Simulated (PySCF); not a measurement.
**Finite-field polarisability of Ca⁺ (calcium, charge +1)**

[Ar] 4s1, 2S determinant. All numbers are calculated (PySCF 2.14, scalar relativity by spin-free X2C-1e, in x2c-QZVPPall with one added diffuse shell each of s, p, d, f type (12s8p5d4f, 89 functions)). Frozen: [Ne]. Energy changes in a uniform field (μhartree):

| axis | F (au) | HF | MP2 | CCSD | CCSD(T) |
| --- | --- | --- | --- | --- | --- |
| x | 0.0014 | -94.156 | -70.650 | -76.235 | -74.683 |
| x | 0.0028 | -376.625 | -282.861 | -305.050 | -298.860 |

Problem. Derive α along x at CCSD(T) from the two fields.

Solution. With ΔE = −αF²/2 − γF⁴/24, α = −(16 ΔE(F) − ΔE(2F))/(6F²) = 76.20 bohr³.

Problem. And the mean polarisability at each level?

Solution. HF 96.08, MP2 72.07, CCSD 77.78, CCSD(T) 76.20 bohr³.
